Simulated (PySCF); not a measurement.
## Unknown compound

An unknown has the formula C4H9NOSi2. Its calculated NMR data are:

¹H NMR (500 MHz, computed): δ 7.52 (m, 1H), 6.78 (m, 1H), 4.85 (s, 3H), 4.43 (s, 3H), 2.52 (br s, 1H).

¹³C{¹H} NMR (computed): δ 153.2 (C), 141.7 (C), 137.0 (CH), 119.9 (CH).

[PySCF: structure optimised with GFN2-xTB; σ from GIAO-PBE0/pcSseg-1; a single conformation; in vacuum; averaged over atoms made equivalent by symmetry, fast rotation or ring inversion; non-relativistic]

δ = σ(ref) − σ, references computed at the same level: ¹H (31.72 ppm) and ¹³C (186.93 ppm) against TMS.

Which candidate is it?
A. C#C[Si@](N)(C=C)[SiH2]O
B. N#C[C@H]1C[Si@@H](O[SiH3])C1
C. N#C[C@H]1CC[SiH2]O[SiH2]1
D. N#C[C@H]1CO[SiH2]C[SiH2]1
E. [SiH3]Nc1coc([SiH3])c1

Results:

E. 

Rings plus π bonds: 3 (1 ring in the answer). 4 carbon signals for 4 carbons: no two carbons are equivalent. Carbon types of the structure: 2 × C, 2 × CH, leaving 7 H on heteroatoms. δC 153.2: substituted aromatic carbon next to the ring oxygen. δC 141.7: aromatic carbon bearing nitrogen; the electronegative substituent deshields the carbon that carries it. δC 137.0: aromatic CH next to the ring oxygen. δC 119.9: aromatic CH; π donation from the O or N substituent raises the electron density at positions ortho and para to it. δH 2.52: hydrogen on an aniline-type nitrogen; exchangeable, gas-phase position.

The others: N#C[C@H]1C[Si@@H](O[SiH3])C1 would give 3 carbon signals, not 4; N#C[C@H]1CO[SiH2]C[SiH2]1 would give 9 signals for carbon-bound and other non-exchanging H, not 4; C#C[Si@](N)(C=C)[SiH2]O would give 6 signals for carbon-bound and other non-exchanging H, not 4; N#C[C@H]1CC[SiH2]O[SiH2]1 would give 9 signals for carbon-bound and other non-exchanging H, not 4.

The OH or NH signal is concentration- and solvent-dependent in practice; the value given is the gas-phase one. Shifts are as computed. Against solution values, carbons near 30 ppm lie about +3 ppm off and those near 130 ppm about +5 ppm. Of 1211 compounds with measured shifts, 218 miss one by over three times the rms of a fit or turn the order of signals round; such compounds aren't used in these exercises. No couplings were computed; multiplicities are counted from neighbouring protons, with m where these are inequivalent, close in shift, in a saturated or five-membered ring or joined by F or P, and br s for small geminal =CH2 splittings.

Run times: 5 timed runs behind this (PBE0/pcSseg-1 NMR shielding; inputs of 17 atoms) needed 38 s to 1.9 min of wall time each (median 70 s), on one thread of various Arm Neoverse and Intel Xeon processors. The hosts were shared with other jobs.
